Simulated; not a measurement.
Saddle point of CH$_{5}$BF$_{3}$N, singlet (BF₃ ([F][B]([F])[F]) + CH₅N ([CH3][NH2]) → CH₄BF₂N ([CH3][NH][B]([F])[F]) + HF; bonds formed: F2–H5; dative contacts that become bonds: B1–N6; bonds broken: B1–F2, H5–N6), PBE0-D4/def2-TZVP structure:

```tsv
atom	x (Å)	y (Å)	z (Å)
B1	-1.1113	0.3839	0.4475
F2	-1.1773	-1.2899	1.2188
F3	-1.8313	0.2601	-0.6613
F4	-1.5382	1.1930	1.4121
H5	-0.1603	-0.9763	0.9666
N6	0.3703	0.1292	0.3658
C7	1.0128	-0.0578	-0.9314
H8	0.9099	0.7099	0.9937
H9	2.0057	-0.4895	-0.8003
H10	1.1044	0.8819	-1.4816
H11	0.4153	-0.7443	-1.5299
```

Energies are electronic, without zero-point energy. Barriers and step energies count from the start structure reached by relaxing down the imaginary mode; all methods use the PBE0-D4 structures, on which another method's saddle can fall below an end. Computed with an electronic-structure code (basis: def2-TZVPP, with def2-QZVPP for the basis limit); correlated methods freeze the cores. B3LYP uses VWN-RPA correlation. Extrapolation: Hartree–Fock as exp(−7.88 √X), correlation as X^−2.97.

```
      method  barrier (kcal/mol)  step energy (kcal/mol)
       SPW92               33.35                   27.82
      PBE-D4               35.16                   23.36
     BLYP-D4               36.64                   21.70
   r2SCAN-D4               39.14                   27.20
      B97M-V               42.31                   27.00
     PBE0-D4               39.49                   25.78
    B3LYP-D4               39.99                   24.04
  r2SCAN0-D4               41.85                   28.26
    BHLYP-D4               44.86                   26.98
CAM-B3LYP-D4               40.98                   26.27
     wB97X-V                   ?                   27.36
     wB97M-V                   ?                   26.82
      B2PLYP               41.02                   25.30
    PBE-QIDH               42.17                   27.71
  RPA on PBE               41.91                   27.47
          HF                   ?                   26.97
         MP2               41.35                   26.71
        CCSD               44.48                   27.71
     CCSD(T)               42.68                   27.50
```

Task: Fill in the withheld barriers. (An estimate is asked for; the value comes from the calculation.)

Result: By the calculation: wB97X-V 41.23; HF 51.50; wB97M-V 40.49 kcal/mol. Each is the energy of the saddle less that of the start structure, by the same method.

For comparison, the barrier by CCSD(T) at an estimated basis limit (MP2 extrapolated from triple and quadruple zeta, plus CCSD(T) − MP2 in triple zeta) is 42.51 kcal/mol.

The T1 diagnostic stays at or below 0.012.

The step is the kind of exchange with an N–H group that builds nitride films in atomic layer and chemical vapour deposition.

Labels in which every atom is bracketed show which atoms are joined, not bond orders.

For scale, one of the runs: CCSD(T)/def2-TZVPP, 256 basis functions, launched by `dft run in.yaml --threads 8 --pin off --events-out ev --progress --plain --max-ram 19148MiB`. Time: 2.4 min of wall clock on 8 CPU threads of an Arm Neoverse V2; the host was shared. Peak host memory: 6.7 GiB.
